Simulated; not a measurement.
CH4SSi, SMILES `C[Si]S` (charge 0, multiplicity 1).

Cartesian coordinates (Å):
```xyz
7

C     -0.8681     0.1871     0.1894
Si     0.0203    -1.4818    -0.0829
S      2.0663    -0.8105    -0.0941
H     -1.9508     0.0540     0.2274
H     -0.6353     0.8853    -0.6206
H     -0.5447     0.6501     1.1267
H      1.9122     0.5158     0.0942
```
Charge 0, multiplicity 1.

Task: Give the natural occupations of the active orbitals, the CASSCF energy and the corrected energy for frozen-core fic-MRCISD+Q@CASSCF(2e,2o)/cc-pVTZ // B3LYP-D3(BJ)/def2-TZVP.

Result: 
```yaml
natural_occupations: 1.92, 0.08
CASSCF energy: -726.7185 Ha
corrected_energy: -727.2056 Ha
weight_of_the_reference: 0.864
```
